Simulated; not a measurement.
`C[SiH2][NH][SnH3]` + `N#CCF` → `N#[C][SnH3]` + `C[SiH2]NCF`  (formal exchange of groups at the Sn–N bond)

Program: an electronic-structure code. Geometries: PBE0-D4/def2-TZVP. ΔE: electronic, gas phase. CCSD(T)/CBS adds triple-zeta CCSD(T) − MP2 to the extrapolated MP2 energy (def2 sets, frozen cores). Functionals use def2-TZVPP. def2 core potentials past Kr. For Sn outer-core shells are correlated without core-valence functions, which leaves a few kJ/mol of doubt a bond. One conformer a species, not always the lowest.

`C[SiH2][NH][SnH3]`:

Cartesian coordinates in Å:
```
C -1.091 -1.187 -0.762
Si -1.028 0.678 -0.695
N 0.473 1.156 -0.011
Sn 1.675 0.088 1.218
H -0.270 -1.592 -1.358
H -2.031 -1.513 -1.216
H -1.043 -1.628 0.238
H -2.211 1.161 0.084
H -1.169 1.251 -2.066
H 0.708 2.137 -0.046
H 2.848 1.188 1.783
H 2.385 -1.182 0.325
H 0.754 -0.558 2.505
```

`N#CCF`:

Cartesian coordinates in Å:
```
N -0.945 -0.618 1.809
C -0.431 -0.285 0.838
C 0.255 0.138 -0.381
F -0.633 0.276 -1.413
H 1.006 -0.609 -0.651
H 0.748 1.098 -0.203
```

`N#[C][SnH3]`:

Cartesian coordinates in Å:
```
N 1.310 -2.248 -0.074
C 0.731 -1.253 -0.039
Sn -0.333 0.571 0.019
H 0.809 1.770 0.385
H -1.013 0.766 -1.522
H -1.504 0.394 1.231
```

`C[SiH2]NCF`:

```xyz
13

C     0.525   -1.686    0.288
Si    1.157    0.021   -0.107
N    -0.164    1.011   -0.655
C    -1.430    1.040   -0.051
F    -1.438    1.733    1.171
H    -0.150   -1.675    1.147
H     0.001   -2.126   -0.563
H     1.367   -2.336    0.544
H     1.855    0.571    1.090
H     2.137    0.005   -1.226
H     0.071    1.869   -1.131
H    -2.162    1.545   -0.685
H    -1.770    0.028    0.179
```

```json
{"level": "r2SCAN-D4", "ΔE (kcal/mol)": "-5.0", "difference from CCSD(T)/CBS": "-0.5"}
{"level": "ωB97M-V", "ΔE (kcal/mol)": "-6.1", "difference from CCSD(T)/CBS": "-1.6"}
{"level": "r2SCAN", "ΔE (kcal/mol)": "-5.2", "difference from CCSD(T)/CBS": "-0.7"}
{"level": "HF/def2-TZVPP", "ΔE (kcal/mol)": "-6.3", "difference from CCSD(T)/CBS": "-1.8"}
{"level": "SCS-MP2/def2-TZVPP", "ΔE (kcal/mol)": "-5.3", "difference from CCSD(T)/CBS": "-0.8"}
{"level": "HF/def2-QZVPP", "ΔE (kcal/mol)": "-6.0", "difference from CCSD(T)/CBS": "-1.5"}
{"level": "MP2/def2-QZVPP", "ΔE (kcal/mol)": "-4.2", "difference from CCSD(T)/CBS": "0.3"}
{"level": "SCS-MP2/def2-QZVPP", "ΔE (kcal/mol)": "-4.5", "difference from CCSD(T)/CBS": "0.0"}
{"level": "HF/CBS(def2)", "ΔE (kcal/mol)": "-6.0", "difference from CCSD(T)/CBS": "-1.5"}
{"level": "CCSD/CBS(def2)", "ΔE (kcal/mol)": "-4.6", "difference from CCSD(T)/CBS": "-0.1"}
{"level": "CCSD(T)/CBS", "ΔE (kcal/mol)": "-4.5", "difference from CCSD(T)/CBS": "0"}
```

Largest T1 diagnostic among the species: 0.014.

The D4 term adds +1.1 kcal/mol with B3LYP and +0.6 kcal/mol with PBE0; it sums over pairs of atoms, weighted by their polarisabilities, and B3LYP, whose exchange is more repulsive, gets the larger term.

B3LYP here is the variant with VWN-RPA as its local correlation; programs differ in this.

CCSD(T)/CBS has its own doubt, a few kJ/mol and more with outer-core shells, so smaller differences from it don't rank the levels.

Wall-clock times of runs on species here (6 to 13 atoms): PBE0-D4/def2-TZVPP single point (4 runs), 1.1 to 3.9 s each on 2 to 4 threads; B97M-V/def2-TZVPP single point (2 runs), 3.1 to 4.4 s each on 2 threads; wB97M-V/def2-TZVPP single point (4 runs), 3.5 to 16 s each on 2 to 4 threads; MP2/def2-QZVPP single point (4 runs), 8 to 41 s each on 2 to 4 threads; PBE0-D4/def2-TZVP vibrational analysis (2 runs), 23 to 46 s each on 2 threads; CCSD(T)/def2-TZVPP single point (4 runs), 9 s to 5.8 min each on 2 to 4 threads. They ran on Arm Neoverse V1 or Arm Neoverse V2 (where recorded). Some hosts were shared, and the program was a development build.
